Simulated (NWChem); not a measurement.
|  | SMILES | formula | geometry optimised at |
|---|---|---|---|
| A | [MgH][SiH3] | MgSiH4 | PBE-D3(BJ)/def2-SVP |
| B | [OH][Ga]([SH])[SH] | GaH3S2O | PBE0/def2-SVP |
| C | C[C@H]([SiH3])C#N | C3H7NSi | B3LYP/6-31G* (spherical d) |
| D | C=C=C1OCO1 | C4H4O2 | B3LYP/6-31G* (spherical d) |

### Question
Rank by dipole moment, lowest first, as NWChem gives it at Hartree-Fock/STO-3G. Flexible species stand in one conformer each, which need not be the lowest.

### Answer
D (0.58 D), B (1.74 D), A (2.04 D), C (3.39 D)
